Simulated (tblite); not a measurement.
C₇H₈N₂Si.
SMILES with atom numbers: `[CH2:1]=[C:2]1[CH2:3][C@@:4]([C:5]#[N:6])([CH2:7][C:8]#[N:9])[SiH2:10]1` (hydrogens: H11, H12 on C1; H13, H14 on C3; H15, H16 on C7; H17, H18 on Si10)

Structure optimised with GFN2-xTB, isolated species.

Question: What internal coordinates does the optimisation give?

Answer: 
| bond | length (Å) | order |
| --- | --- | --- |
| C1=C2 | 1.322 | double |
| C2–C3 | 1.513 | single |
| C3–C4 | 1.551 | single |
| C4–C5 | 1.425 | single |
| C5≡N6 | 1.146 | triple |
| C4–C7 | 1.537 | single |
| C7–C8 | 1.439 | single |
| C8≡N9 | 1.143 | triple |
| C4–Si10 | 1.960 | single |
| C2–Si10 | 1.888 | single |
| C1–H11 | 1.080 | single |
| C1–H12 | 1.077 | single |
| C3–H13 | 1.092 | single |
| C3–H14 | 1.091 | single |
| C7–H15 | 1.097 | single |
| C7–H16 | 1.095 | single |
| Si10–H17 | 1.459 | single |
| Si10–H18 | 1.459 | single |

Orders are formal, as drawn. A selection of angles:
| angle | degrees |
| --- | --- |
| C1–C2–C3 | 127.8 |
| C1–C2–Si10 | 137.1 |
| C3–C2–Si10 | 95.1 |
| C2–C3–C4 | 99.2 |
| C3–C4–C5 | 112.4 |
| C3–C4–C7 | 113.8 |
| C3–C4–Si10 | 91.1 |
| C5–C4–C7 | 109.1 |
| C5–C4–Si10 | 113.3 |
| C7–C4–Si10 | 116.4 |
| C4–C5–N6 | 178.4 |
| C4–C7–C8 | 111.0 |
| C7–C8–N9 | 178.8 |
| C2–Si10–C4 | 74.6 |

Dihedral angles: C1–C2–C3–C4 177° (antiperiplanar); C2–C3–C4–C5 118° (anticlinal); C3–C4–C7–C8 55° (synclinal); C3–C4–Si10–C2 -2° (synperiplanar); C1–C2–Si10–C4 -177° (antiperiplanar).

The 4-membered ring C2–C3–C4–Si10 has internal angles of 74.6° to 99.2° (sum 360°, against 360° for a flat polygon); it is almost planar, 0.01 Å rms from its mean plane, widest ring torsion 2°. The 2 C–Si bonds span 1.888 Å (C2–Si10, drawn single) to 1.960 Å (C4–Si10, drawn single), a spread of 0.072 Å. Si10 (SiH2 silicon) has angles from 74.6° to 119.1°. The C–C distances run from 1.322 Å (C1=C2, drawn double) to 1.551 Å (C3–C4, drawn single), a spread of 0.229 Å. Of the pairs four or more bonds apart, C8···H14 is among the closest relative to their van der Waals radii: 2.65 Å, 91 % of the sum of Bondi's values.

Point group: C1 (no symmetry element, even within 0.4 Å). Its GFN2-xTB frequencies are all real (lowest 20 cm⁻¹). The numbers are those of one conformer. 3 starts were optimised and ended at 0.00, 0.61 and 0.64 kcal/mol (GFN2-xTB); the lowest of these is shown.

These are computed values.

Wall times with 18 atoms in the input: GFN2-xTB harmonic vibrations run, 1.3 s; GFN2-xTB geometry optimisation, 1.8 s. They ran on one thread of Arm Neoverse N1. This isn't a like-for-like benchmark. The hosts were shared with other jobs.
